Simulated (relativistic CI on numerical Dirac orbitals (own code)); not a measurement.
# Energy levels of Ds LXIX

Computed by Dirac-Coulomb-Breit CI, KLI orbitals optimised for each configuration, a model potential for QED, unscaled Slater integrals (own radial code, finite nucleus).

CI space (outside the closed core [Ar] 3d10): 4s²4p⁶4d⁶, 4s²4p⁶4d⁵4f, 4s²4p⁵4d⁷, 4s²4p⁴4d⁸, 4s4p⁶4d⁷, 4s4p⁶4d⁶4f, 4p⁶4d⁸, 4s²4p⁶4d⁵5s, 4s4p⁵4d⁸, 4s²4p⁶4d⁵5d, 4s²4p⁶4d⁴5s², 4s²4p⁴4d⁷5s, 4s²4p⁶4d⁵6s, 4s4p⁶4d⁶5s, 4s4p⁶4d⁵5s², 4p⁶4d⁷5s. Levels of other configurations are missing.

The lowest level is 4s²4p⁶4d⁶ ³F4, with 43 % of that term; Hund's rules for 4s²4p⁶4d⁶ give ⁵D with J = 4, of which the calculation keeps J, while another term leads.

```tsv
No.	Configuration	Term	J	E (Ry)	%	Landé g	Lifetime (s)	jj configuration (%)
1	4s²4p⁶4d⁶	³F	4	0.0000	43	1.204		4d5/2^2 (100)
2	4s²4p⁶4d⁶	³P	2	0.3955	35	1.215	5.84e+01	4d5/2^2 (99)
3	4s²4p⁶4d⁶	³P	0	1.4176	59		1.30e-01	4d5/2^2 (99)
4	4s²4p⁶4d⁶	⁵D	3	10.0441	52	1.294	3.06e-08	4d3/2^3 4d5/2^3 (100)
5	4s²4p⁶4d⁶	⁵D	4	10.0709	47	1.185	3.57e-08	4d3/2^3 4d5/2^3 (100)
6	4s²4p⁶4d⁶	⁵D	1	10.2813	39	1.198	2.62e-08	4d3/2^3 4d5/2^3 (100)
7	4s²4p⁶4d⁶	³G	5	10.5194	63	1.126	1.63e-07	4d3/2^3 4d5/2^3 (100)
8	4s²4p⁶4d⁶	³H	6	10.5524	62	1.092	1.27e-04	4d3/2^3 4d5/2^3 (100)
9	4s²4p⁶4d⁶	³F	2	10.8426	46	1.013	5.73e-08	4d3/2^3 4d5/2^3 (100)
10	4s²4p⁶4d⁶	³D	3	10.9493	35	1.073	1.04e-07	4d3/2^3 4d5/2^3 (100)
11	4s²4p⁶4d⁶	³P	0	11.3352	51		4.35e-06	4d3/2^3 4d5/2^3 (99)
12	4s²4p⁶4d⁶	³P	1	11.6704	76	1.291	7.23e-08	4d3/2^3 4d5/2^3 (100)
13	4s²4p⁶4d⁶	¹G	4	11.6977	51	1.050	3.00e-06	4d3/2^3 4d5/2^3 (100)
14	4s²4p⁶4d⁶	³F	3	11.7436	59	1.052	1.70e-07	4d3/2^3 4d5/2^3 (100)
15	4s²4p⁶4d⁶	¹D	2	11.7643	32	1.113	5.36e-07	4d3/2^3 4d5/2^3 (99)
16	4s²4p⁶4d⁶	⁵D	2	20.3412	66	1.407	1.58e-08	4d3/2^2 4d5/2^4 (100)
17	4s²4p⁶4d⁶	⁵D	0	20.4459	67		1.40e-08	4d3/2^2 4d5/2^4 (100)
18	4s²4p⁶4d⁶	³H	4	20.6581	42	1.107	2.09e-08	4d3/2^2 4d5/2^4 (100)
19	4s²4p⁶4d⁶	⁵D	3	20.7721	39	1.199	2.15e-08	4d3/2^2 4d5/2^4 (99)
20	4s²4p⁶4d⁶	³H	5	20.9207	63	1.083	3.42e-08	4d3/2^2 4d5/2^4 (100)
21	4s²4p⁶4d⁶	¹I	6	21.1178	62	1.050	6.18e-08	4d3/2^2 4d5/2^4 (100)
22	4s²4p⁶4d⁶	³F	3	21.2563	44	0.995	3.08e-08	4d3/2^2 4d5/2^4 (100)
23	4s²4p⁶4d⁶	³D	1	21.2565	51	0.975	2.50e-08	4d3/2^2 4d5/2^4 (99)
24	4s²4p⁶4d⁶	¹G	4	21.4382	46	1.035	4.48e-08	4d3/2^2 4d5/2^4 (100)
25	4s²4p⁶4d⁶	³F	2	21.4890	35	1.050	3.88e-08	4d3/2^2 4d5/2^4 (100)
26	4s²4p⁶4d⁶	³F	2	22.0852	62	0.907	2.51e-08	4d3/2^2 4d5/2^4 (100)
27	4s²4p⁶4d⁶	³F	4	22.3850	62	1.152	4.21e-08	4d3/2^2 4d5/2^4 (100)
28	4s²4p⁶4d⁶	¹D	2	23.1744	70	1.041	5.11e-08	4d3/2^2 4d5/2^4 (99)
29	4s²4p⁶4d⁶	¹S	0	24.0982	75		4.19e-08	4d3/2^2 4d5/2^4 (99)
30	4s²4p⁶4d⁵4f	³H°	4	26.3033	22	1.020	5.36e-11	4d5/2 4f5/2 (99)
31	4s²4p⁶4d⁵4f	³G°	3	26.4928	21	1.038	5.10e-11	4d5/2 4f5/2 (99)
32	4s²4p⁶4d⁵4f	³F°	2	26.6962	25	1.008	2.89e-10	4d5/2 4f5/2 (99)
33	4s²4p⁶4d⁵4f	³H°	5	26.9890	19	1.040	7.66e-09	4d5/2 4f5/2 (97)
34	4s²4p⁶4d⁵4f	³D°	1	27.1483	26	1.061	3.46e-11	4d5/2 4f5/2 (98)
35	4s²4p⁶4d⁵4f	³P°	0	27.2668	47		1.45e-08	4d5/2 4f5/2 (99)
36	4s²4p⁶4d⁵4f	³F°	4	30.0560	27	1.168	7.08e-12	4d5/2 4f7/2 (95)
37	4s²4p⁶4d⁵4f	³H°	6	30.1979	31	1.173	6.80e-09	4d5/2 4f7/2 (98)
38	4s²4p⁶4d⁵4f	³D°	2	30.5637	22	1.178	4.88e-12	4d5/2 4f7/2 (89)
39	4s²4p⁶4d⁵4f	³G°	5	30.9728	24	1.149	1.39e-12	4d5/2 4f7/2 (83)
40	4s²4p⁶4d⁶	³P	1	30.9956	55	1.490	1.09e-08	4d3/2 4d5/2^5 (100)
41	4s²4p⁶4d⁵4f	³F°	3	31.1316	19	1.149	1.96e-12	4d5/2 4f7/2 (88)
42	4s²4p⁶4d⁶	¹G	4	31.6691	32	1.032	1.66e-08	4d3/2 4d5/2^5 (100)
43	4s²4p⁶4d⁶	¹D	2	31.9250	25	1.157	1.68e-08	4d3/2 4d5/2^5 (99)
44	4s²4p⁶4d⁶	³F	3	32.0574	35	1.064	1.73e-08	4d3/2 4d5/2^5 (100)
45	4s²4p⁶4d⁵4f	³D°	1	32.0891	30	1.037	2.07e-12	4d5/2 4f7/2 (92)
46	4s²4p⁵4d⁷	⁵G°	6	33.0711	54	1.235	2.68e-11	4p3/2^3 4d5/2^3 (97)
47	4s²4p⁵4d⁷	³P°	0	33.4573	59		2.52e-11	4p3/2^3 4d5/2^3 (98)
48	4s²4p⁵4d⁷	³G°	5	33.6088	39	1.200	1.78e-12	4p3/2^3 4d5/2^3 (84)
49	4s²4p⁵4d⁷	³D°	3	33.6624	44	1.209	2.97e-12	4p3/2^3 4d5/2^3 (88)
50	4s²4p⁵4d⁷	³F°	4	34.4006	47	1.245	2.99e-12	4p3/2^3 4d5/2^3 (87)
51	4s²4p⁵4d⁷	³P°	2	34.4034	31	1.249	2.91e-12	4p3/2^3 4d5/2^3 (89)
52	4s²4p⁵4d⁷	³F°	4	34.6681	36	1.195	2.00e-12	4p3/2^3 4d5/2^3 (78)
53	4s²4p⁵4d⁷	³P°	2	34.7117	28	1.201	1.70e-12	4p3/2^3 4d5/2^3 (82)
54	4s²4p⁵4d⁷	³D°	3	34.8765	26	1.237	1.23e-12	4p3/2^3 4d5/2^3 (64)
55	4s²4p⁵4d⁷	³P°	1	35.2452	19	1.287	1.45e-12	4p3/2^3 4d5/2^3 (59)
56	4s²4p⁵4d⁷	³D°	3	35.2829	45	1.214	3.09e-12	4p3/2^3 4d5/2^3 (87)
57	4s²4p⁵4d⁷	¹P°	1	35.9908	24	1.035	1.93e-12	4p3/2^3 4d5/2^3 (71)
58	4s²4p⁶4d⁵4f	³H°	4	36.1007	21	1.042	7.99e-11	4d3/2^3 4d5/2^2 4f5/2 (98)
59	4s²4p⁶4d⁵4f	³G°	3	36.1872	21	1.041	2.60e-11	4d3/2^3 4d5/2^2 4f5/2 (97)
60	4s²4p⁶4d⁵4f	⁷F°	2	36.3020	22	1.020	2.91e-11	4d3/2^3 4d5/2^2 4f5/2 (98)
61	4s²4p⁶4d⁵4f	³H°	5	36.4380	24	1.002	6.52e-11	4d3/2^3 4d5/2^2 4f5/2 (99)
62	4s²4p⁶4d⁵4f	³D°	1	36.4400	24	0.941	6.17e-12	4d3/2^3 4d5/2^2 4f5/2 (88)
63	4s²4p⁶4d⁵4f	³I°	6	36.4416	30	0.991	9.71e-11	4d3/2^3 4d5/2^2 4f5/2 (99)
64	4s²4p⁶4d⁵4f	⁵D°	0	36.4560	32		4.31e-11	4d3/2^3 4d5/2^2 4f5/2 (97)
65	4s²4p⁶4d⁵4f	³I°	5	36.5616	19	1.070	1.36e-10	4d3/2^3 4d5/2^2 4f5/2 (98)
66	4s²4p⁶4d⁵4f	⁵H°	3	36.6119	22	0.933	1.38e-11	4d3/2^3 4d5/2^2 4f5/2 (97)
67	4s²4p⁶4d⁵4f	³G°	4	36.6679	21	1.064	3.32e-11	4d3/2^3 4d5/2^2 4f5/2 (99)
68	4s²4p⁶4d⁵4f	⁵G°	2	36.6927	44	0.758	1.22e-10	4d3/2^3 4d5/2^2 4f5/2 (98)
69	4s²4p⁶4d⁵4f	³K°	7	36.7120	31	1.020	3.42e-10	4d3/2^3 4d5/2^2 4f5/2 (98)
70	4s²4p⁶4d⁵4f	³F°	3	36.8421	24	1.050	7.82e-11	4d3/2^3 4d5/2^2 4f5/2 (99)
```

Energies count from the lowest computed level; ° marks odd parity; lifetimes are radiative, by E1, M1, E2, M2 decay to levels of this space only. Filled j subshells are mostly left out of the jj labels.

The mean weight of the leading LS term, summed over parents, in these 70 levels is 40 %, and that of the leading jj configuration (from the same eigenvectors) 95 %, so jj coupling describes them better and the LS labels are nominal.

At this charge energies of transitions that change n are usually good to better than 1 %, and those within a shell (Δn = 0) to a few per cent.

LS names give the leading component of a level, which can be under half, so a name can repeat, a term be missing and a line seem to break the LS rules.

The run behind this needed 2.1 s on one thread (processor not recorded).
